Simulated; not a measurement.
Problem. Name a neutral molecule of Al, C, F, N, O and H with size of the dipole moment (B3LYP/def2-TZVPP) between 2.60 and 2.90 D and size of the dipole moment (ωB97M-V/def2-TZVPP) between 2.50 and 2.80 D (PBE0-D4/def2-TZVP geometry).

Solution. `[CH3][Al]([F])[N]=C=O` (2.67 D, 2.64 D). Other molecules can fit too; these were computed, each in one conformer that needn't be the lowest.

B3LYP here is the variant with VWN-RPA as its local correlation; programs differ in this.

Wall-clock time of a run on this molecule: PBE0-D4/def2-TZVP vibrational analysis, 68 s. It ran on 4 threads of Intel Xeon Platinum 8581C. Shared host; development build.
